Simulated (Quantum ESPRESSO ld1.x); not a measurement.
Input (ld1.x (Quantum ESPRESSO 7.5)):

```
 &input
    zed=92.0,
    iswitch=1,
    rel=1,
    lsd=1,
    dft='PW',
    config='[Kr] 4d7 5s1 5p0 6s0 4f0',
    verbosity='high',
    prefix='ld1',
    max_out_wfc=37,
    file_charge='ld1.rho',
 /
```

Standard output:

```
     Program LD1 v.7.5 starts

     --------------------------- All-electron run ----------------------------

     scalar relativistic calculation

     atomic number is 92.00
     dft =PW   lsd =1 sic =0 latt =0  beta=0.20 tr2=1.0E-14
     Exchange-correlation= PW
                           (   1   4   0   0   0   0   0)
     mesh =2141 r(mesh) =  99.30654 a.u. xmin = -8.00 dx = 0.00800
     1 Ry =  13.60569312 eV, c = 137.03599908

     n l     nl                  e(Ry)          e(Ha)          e(eV)
     1 0     1S 1( 1.00)   -8699.793197196   -4349.896598598-118366.7164746
     2 0     2S 1( 1.00)   -1767.016143922    -883.508071961 -24041.4793976
     2 1     2P 1( 3.00)   -1496.794544485    -748.397272242 -20364.9272404
     3 0     3S 1( 1.00)    -571.413218363    -285.706609182  -7774.4728955
     3 1     3P 1( 3.00)    -496.041336454    -248.020668227  -6748.9862001
     4 0     4S 1( 1.00)    -253.531171301    -126.765585651  -3449.4673138
     4 1     4P 1( 3.00)    -226.408584139    -113.204292070  -3080.4457162
     3 2     3D 1( 5.00)    -432.153517701    -216.076758851  -5879.7481439
     4 2     4D 1( 5.00)    -201.220518858    -100.610259429  -2737.7446296
     5 0     5S 1( 1.00)    -141.454878756     -70.727439378  -1924.5916711
     5 1     5P 1( 0.00)    -129.483554982     -64.741777491  -1761.7135136
     6 0     6S 1( 0.00)     -90.370492366     -45.185246183  -1229.5531865
     4 3     4F 1( 0.00)    -178.151228170     -89.075614085  -2423.8709400
     1 0     1S 2( 1.00)   -8699.720623104   -4349.860311552-118365.7290537
     2 0     2S 2( 1.00)   -1766.673159456    -883.336579728 -24036.8128562
     2 1     2P 2( 3.00)   -1496.490228710    -748.245114355 -20360.7868134
     3 0     3S 2( 1.00)    -571.167329052    -285.583664526  -7771.1274010
     3 1     3P 2( 3.00)    -495.779876475    -247.889938237  -6745.4288559
     4 0     4S 2( 1.00)    -252.792404655    -126.396202328  -3439.4158816
     4 1     4P 2( 3.00)    -225.673099966    -112.836549983  -3070.4389442
     3 2     3D 2( 5.00)    -431.832714015    -215.916357008  -5875.3833874
     4 2     4D 2( 2.00)    -200.474585124    -100.237292562  -2727.5956842
     5 0     5S 2( 0.00)    -140.748274903     -70.374137451  -1914.9778359
     5 1     5P 2( 0.00)    -128.790707868     -64.395353934  -1752.2868483
     6 0     6S 2( 0.00)     -90.004328027     -45.002164013  -1224.5712669
     4 3     4F 2( 0.00)    -177.497618928     -88.748809464  -2414.9781332

     final scf error:  6.3E-15 reached in  27 iterations

     Etot =  -52737.206810 Ry,  -26368.603405 Ha, -717526.252017 eV
     Total magnetization:    4.00 Bohr mag.

     Ekin =   62654.355338 Ry,   31327.177669 Ha,  852455.931547 eV
     Encl = -125883.404493 Ry,  -62941.702246 Ha,-1712730.970808 eV
     Eh   =   11212.427540 Ry,    5606.213770 Ha,  152552.848279 eV
     Exc  =    -720.585195 Ry,    -360.292598 Ha,   -9804.061035 eV

     normalization and overlap integrals

     s(1S/1S) =  1.000000  <r> =   0.0136  <r2> =    0.0003  r(max) =   0.0081
     s(1S/2S) = -0.054189
     s(1S/3S) = -0.023870
     s(1S/4S) = -0.013110
     s(1S/5S) = -0.008321
     s(1S/6S) = -0.005924
     s(2S/2S) =  1.000000  <r> =   0.0573  <r2> =    0.0039  r(max) =   0.0481
     s(2S/3S) = -0.015723
     s(2S/4S) = -0.008185
     s(2S/5S) = -0.005110
     s(2S/6S) = -0.003612
     s(2P/2P) =  1.000000  <r> =   0.0534  <r2> =    0.0035  r(max) =   0.0413
     s(2P/3P) = -0.011866
     s(2P/4P) = -0.006016
     s(2P/5P) = -0.003763
     s(3S/3S) =  1.000000  <r> =   0.1468  <r2> =    0.0246  r(max) =   0.1362
     s(3S/4S) = -0.006120
     s(3S/5S) = -0.003614
     s(3S/6S) = -0.002503
     s(3P/3P) =  1.000000  <r> =   0.1505  <r2> =    0.0263  r(max) =   0.1384
     s(3P/4P) = -0.005149
     s(3P/5P) = -0.003033
     s(4S/4S) =  1.000000  <r> =   0.2988  <r2> =    0.1005  r(max) =   0.2935
     s(4S/5S) = -0.002878
     s(4S/6S) = -0.001874
     s(4P/4P) =  1.000000  <r> =   0.3144  <r2> =    0.1120  r(max) =   0.3080
     s(4P/5P) = -0.002532
     s(3D/3D) =  1.000000  <r> =   0.1366  <r2> =    0.0217  r(max) =   0.1133
     s(3D/4D) = -0.003884
     s(4D/4D) =  1.000000  <r> =   0.3137  <r2> =    0.1126  r(max) =   0.3031
     s(5S/5S) =  1.000000  <r> =   0.5205  <r2> =    0.3025  r(max) =   0.5306
     s(5S/6S) = -0.001618
     s(5P/5P) =  1.000000  <r> =   0.5485  <r2> =    0.3373  r(max) =   0.5656
     s(6S/6S) =  1.000000  <r> =   0.8041  <r2> =    0.7208  r(max) =   0.8506
     s(4F/4F) =  1.000000  <r> =   0.2890  <r2> =    0.0944  r(max) =   0.2501
     s(1S/1S) =  1.000000  <r> =   0.0136  <r2> =    0.0003  r(max) =   0.0081
     s(1S/2S) = -0.054192
     s(1S/3S) = -0.023872
     s(1S/4S) = -0.013109
     s(1S/5S) = -0.008319
     s(1S/6S) = -0.005896
     s(2S/2S) =  1.000000  <r> =   0.0573  <r2> =    0.0039  r(max) =   0.0481
     s(2S/3S) = -0.015725
     s(2S/4S) = -0.008185
     s(2S/5S) = -0.005109
     s(2S/6S) = -0.003595
     s(2P/2P) =  1.000000  <r> =   0.0534  <r2> =    0.0035  r(max) =   0.0413
     s(2P/3P) = -0.011869
     s(2P/4P) = -0.006013
     s(2P/5P) = -0.003759
     s(3S/3S) =  1.000000  <r> =   0.1467  <r2> =    0.0246  r(max) =   0.1362
     s(3S/4S) = -0.006120
     s(3S/5S) = -0.003614
     s(3S/6S) = -0.002492
     s(3P/3P) =  1.000000  <r> =   0.1505  <r2> =    0.0262  r(max) =   0.1384
     s(3P/4P) = -0.005148
     s(3P/5P) = -0.003031
     s(4S/4S) =  1.000000  <r> =   0.2988  <r2> =    0.1005  r(max) =   0.2912
     s(4S/5S) = -0.002877
     s(4S/6S) = -0.001866
     s(4P/4P) =  1.000000  <r> =   0.3144  <r2> =    0.1119  r(max) =   0.3080
     s(4P/5P) = -0.002529
     s(3D/3D) =  1.000000  <r> =   0.1365  <r2> =    0.0217  r(max) =   0.1133
     s(3D/4D) = -0.003884
     s(4D/4D) =  1.000000  <r> =   0.3137  <r2> =    0.1126  r(max) =   0.3031
     s(5S/5S) =  1.000000  <r> =   0.5208  <r2> =    0.3029  r(max) =   0.5306
     s(5S/6S) = -0.001610
     s(5P/5P) =  1.000000  <r> =   0.5491  <r2> =    0.3381  r(max) =   0.5656
     s(6S/6S) =  1.000000  <r> =   0.8069  <r2> =    0.7256  r(max) =   0.8575
     s(4F/4F) =  1.000000  <r> =   0.2887  <r2> =    0.0942  r(max) =   0.2501

     ------------------------ End of All-electron run ------------------------
```

Run on one thread of a shared host, so times are rough (Intel(R) Xeon(R) Processor @ 2.60GHz): 0.79 s of CPU time, 0.81 s wall, 27 iterations on 2141 mesh points.
